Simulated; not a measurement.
A set of 12 reactions (redistribution), with CCSD(T)/CBS values in kJ/mol:

```csv
reaction,ΔE
`BC1=CB1` + `CN[SiH2]CN` → `B[SiH2]CN` + `CNC1=CB1`,125.8
`O[SiH2][Si](F)(Cl)Cl` + `[CH3][AlH][SiH2]C` → `O[SiH2][SiH](F)Cl` + `C[SiH2][Al]([CH3])[Cl]`,-75.8
`FC[Se][SiH3]` + `C[Se][AlH2]` → `C[Se][Se][SiH3]` + `F[CH2][AlH2]`,87.5
`B[SiH](C)BF` + `FBCF` → `FBBF` + `B[SiH](C)CF`,33.1
`[CH3][SnH2][SiH3]` + `FCS[SiH2]Cl` → `[CH3][SnH2][SiH2]Cl` + `FCS[SiH3]`,9.9
`[OH][InH][Cl]` + `C[O][Ge][F]` → `[CH3][In]([OH])[Cl]` + `[OH][Ge][F]`,-84.1
`F[SiH2]C[SiH2]F` + `CO[CH2][AlH][CH3]` → `[CH3][AlH][CH2][SiH2]F` + `COC[SiH2]F`,-9.9
`[CH3][Ge]([F])([SiH3])[Cl]` + `BCBF` → `[CH3][Ge]([F])([F])[SiH3]` + `BCBCl`,58.5
`OC([SiH3])N[SiH3]` + `CC([SeH])=C=N` → `N=C=C([SiH3])[SeH]` + `CC(O)N[SiH3]`,-60.5
`B[SiH](C)BF` + `BB(C)F` → `BB(F)BF` + `B[SiH](C)C`,30.6
`CO[SiH2]C` + `N=CB(O)Cl` → `CO[SiH](C)Cl` + `N=CBO`,-34.5
`[CH3][Ge]([F])([SiH3])[Cl]` + `O[CH2][GaH2]` → `[CH3][Ge]([OH])([F])[Cl]` + `[SiH3][CH2][GaH2]`,-166.2
```

Program: an electronic-structure code. Geometries: PBE0-D4/def2-TZVP. ΔE: electronic, gas phase. CCSD(T)/CBS is the MP2 limit (def2-TZVPP, def2-QZVPP) plus CCSD(T) − MP2 in def2-TZVPP, frozen cores. Functionals use def2-TZVPP. B3LYP here is the variant with VWN-RPA as its local correlation; programs differ in this. def2 core potentials past Kr. For Ga, Ge, In, Se, Sn outer-core shells are correlated without core-valence functions, which leaves a few kJ/mol of doubt a bond. Scalar relativity is left out up to krypton. Each species was taken in one conformer, which may not be the lowest.

(1) Give the mean, mean absolute and largest difference (level minus CCSD(T)/CBS, kJ/mol) for: ωB97X-V, B2PLYP, PBE, B3LYP, HF/def2-TZVPP, SCS-MP2/def2-TZVPP, CCSD/def2-TZVPP, CCSD(T)/def2-TZVPP, HF/def2-QZVPP, MP2/def2-QZVPP, SCS-MP2/def2-QZVPP, HF/CBS(def2), MP2/CBS(def2), CCSD/CBS(def2). (Estimate.)

The largest T1 diagnostic in the set is 0.015, for `[OH][InH][Cl]` (customary mark 0.02).

CCSD(T)/CBS is a level of theory with its own doubt, and the functionals carry their triple-zeta basis error, so these figures describe this set and don't rank the functionals.

Answers

(1) The calculation gave: 
```tsv
level	mean	mean absolute	largest
ωB97X-V	0.8	3.8	-14.1
B2PLYP	0.4	2.3	-8.0
PBE	3.9	8.1	23.4
B3LYP	1.3	5.8	-17.1
HF/def2-TZVPP	-2.4	8.1	-29.8
SCS-MP2/def2-TZVPP	-1.0	2.2	-8.2
CCSD/def2-TZVPP	0.1	2.2	-8.8
CCSD(T)/def2-TZVPP	0.8	1.8	4.9
HF/def2-QZVPP	-2.8	7.8	-28.1
MP2/def2-QZVPP	-1.3	3.6	-13.6
SCS-MP2/def2-QZVPP	-1.7	2.0	-7.9
HF/CBS(def2)	-2.8	7.7	-27.9
MP2/CBS(def2)	-1.5	3.7	-12.5
CCSD/CBS(def2)	-0.7	1.2	-4.5
```

Wall-clock times of runs on species here (4 to 15 atoms): PBE0-D4/def2-TZVPP single point (46 runs), 0.65 to 12 s each on 2 to 4 threads, plus one NVIDIA H100 GPU for one of the runs; CCSD(T)/def2-QZVPP single point, 15 s on one NVIDIA H100 GPU, with 2 threads; PBE0-D4/def2-TZVP relaxation (46 runs), 6.5 s to 2.4 min each on 2 to 4 threads, plus one NVIDIA H100 GPU for 3 of the runs; PBE0-D4/def2-TZVP vibrational analysis (32 runs), 16 s to 3.9 min each on 2 to 4 threads, plus one NVIDIA H100 GPU for 2 of the runs. They ran on various AMD EPYC, Arm Neoverse and Intel Xeon processors (where recorded). Some hosts and some GPUs were shared, so the times are rough. The program was a development build.
